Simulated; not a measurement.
Computed with an electronic-structure code on PBE0-D4/def2-TZVP structures; ΔE is electronic, products minus reactants. CCSD(T)/CBS adds triple-zeta CCSD(T) − MP2 to the extrapolated MP2 energy (def2 sets, frozen cores). This one scheme is used for every species. DFT in def2-TZVPP. B3LYP here is the variant with VWN-RPA as its local correlation; programs differ in this. HSE06 is defined as in plane-wave codes. Scalar relativity is left out up to krypton. Each species was taken in one conformer, which may not be the lowest.

Reaction (formal exchange of groups at a Zn–O bond): `B[O][Zn][SiH3]` + CH₃NH₂ → `N[CH2][Zn][SiH3]` + `BO`

```
             level  ΔE (kcal/mol)  difference from CCSD(T)/CBS
       LDA (SPW92)           20.3                         -5.5
            PBE-D4           21.1                         -4.7
         revPBE-D4           21.0                         -4.8
           BLYP-D4           23.1                         -2.7
         r2SCAN-D4           24.3                         -1.5
            B97M-V           25.4                         -0.4
           PBE0-D4           23.1                         -2.7
          B3LYP-D4           24.7                         -1.1
        r2SCANh-D4           24.7                         -1.1
        r2SCAN0-D4           25.3                         -0.5
          HSE06-D4           23.0                         -2.8
          BHLYP-D4           27.3                          1.5
      CAM-B3LYP-D4           26.1                          0.3
           ωB97X-V           25.7                         -0.1
           ωB97M-V           24.6                         -1.2
            B2PLYP           26.0                          0.2
          PBE-QIDH           25.5                         -0.3
               PBE           21.3                         -4.5
            revPBE           21.5                         -4.3
              BLYP           23.6                         -2.2
            r2SCAN           24.4                         -1.4
             B3LYP           25.1                         -0.7
           r2SCANh           24.8                         -1.0
           r2SCAN0           25.4                         -0.4
             HSE06           23.2                         -2.6
             BHLYP           27.6                          1.8
         CAM-B3LYP           26.3                          0.5
           LC-ωPBE           25.1                         -0.7
RPA@PBE/def2-TZVPP           25.3                         -0.5
       HF/def2-SVP           32.4                          6.6
      MP2/def2-SVP           29.6                          3.8
     CCSD/def2-SVP           29.5                          3.7
     HF/def2-TZVPP           31.4                          5.6
   CCSD/def2-TZVPP           26.4                          0.6
CCSD(T)/def2-TZVPP           25.6                         -0.2
    MP2/def2-QZVPP           26.3                          0.5
SCS-MP2/def2-QZVPP           27.4                          1.6
      HF/CBS(def2)           32.4                          6.6
     MP2/CBS(def2)           26.1                          0.3
    CCSD/CBS(def2)           26.6                          0.8
       CCSD(T)/CBS           25.8                            0
```

Largest T1 diagnostic among the species: 0.016.

At CCSD(T), def2-SVP lies +3.0 kcal/mol from the extrapolated value and def2-TZVPP −0.2 kcal/mol. From r2SCAN to r2SCAN0 (25 % exact exchange), in def2-TZVPP and without D4, ΔE moves by +1.0 kcal/mol. In def2-TZVPP, CCSD(T) changes the Hartree–Fock value by −5.8 kcal/mol (the triples alone add −0.8 kcal/mol) and MP2 changes it by −5.5 kcal/mol.

CCSD(T)/CBS has its own doubt, a few kJ/mol, so smaller differences from it don't rank the levels.

Wall times of runs on species here (5 to 11 atoms): CCSD(T)/def2-SVP single point (2 runs), 0.3 to 0.6 s each on 2 threads; BHLYP-D4/def2-TZVPP single point (4 runs), 0.66 to 4.2 s each on 2 to 4 threads; r2SCAN0-D4/def2-TZVPP single point (4 runs), 1.3 to 5.5 s each on 2 to 4 threads; r2SCAN-D4/def2-TZVPP single point (4 runs), 1.5 to 5.5 s each on 2 to 4 threads; wB97X-V/def2-TZVPP single point (4 runs), 2.3 to 9.5 s each on 2 to 4 threads; PBE0-D4/def2-TZVP vibrational analysis (4 runs), 13 s to 2.1 min each on 2 to 4 threads. They ran on AMD EPYC 7R13 or Intel Xeon Platinum 8259CL (where recorded). Some hosts were shared, and the program was a development build.
